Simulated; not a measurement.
Basis sets compared for GaMe2(nPr) (C₅H₁₃Ga). The state is a singlet with charge 0. Geometry PBE0-D4/def2-SVP. The program on 4 threads of Arm Neoverse V2 on a shared host; times are rough, and most runs start from earlier orbitals.

Cartesian coordinates in Å:
```
C 1.5298 -0.2320 2.4092
C -0.6289 2.2274 1.4402
C 0.4847 -0.0548 -0.8627
C -0.7635 -0.8909 -1.1664
C -0.7976 -1.4451 -2.5854
Ga 0.4830 0.6575 0.9894
H 1.6860 -1.3020 2.2029
H 1.0620 -0.1236 3.3999
H 2.5275 0.2368 2.4689
H -1.5824 1.8794 1.8748
H -0.8720 2.8436 0.5616
H -0.1469 2.8633 2.1991
H 1.3892 -0.6658 -1.0283
H 0.5410 0.7887 -1.5743
H -1.6725 -0.2851 -0.9971
H -0.8360 -1.7337 -0.4543
H 0.0756 -2.0896 -2.7784
H -1.7042 -2.0435 -2.7714
H -0.7747 -0.6305 -3.3276
```

Binding counts from free atoms (C triplet, Ga doublet, H doublet) in the same basis, without a counterpoise term.

| level | functions | energy (Eh) | HOMO (eV) | LUMO (eV) | binding per atom (eV) | wall time |
| --- | --- | --- | --- | --- | --- | --- |
| PBE-D4/def2-SVP | 167 | -2122.2471 | -5.75 | -1.31 | 3.93 | 2.1 s |
| PBE0-D4/def2-SVP | 167 | -2122.3359 | -6.99 | -0.51 | 3.90 | 3.3 s |

Problem. Estimate the rows for PBE-D4/def2-TZVP (with forces), PBE0-D4/def2-TZVP.

Solution. 
```
                         level  functions  energy (Eh)  HOMO (eV)  LUMO (eV)  binding per atom (eV)  wall time
PBE-D4/def2-TZVP (with forces)        281   -2122.7147      -5.83      -1.40                   3.90      4.6 s
             PBE0-D4/def2-TZVP        281   -2122.7946      -7.01      -0.57                   3.87      6.5 s
```
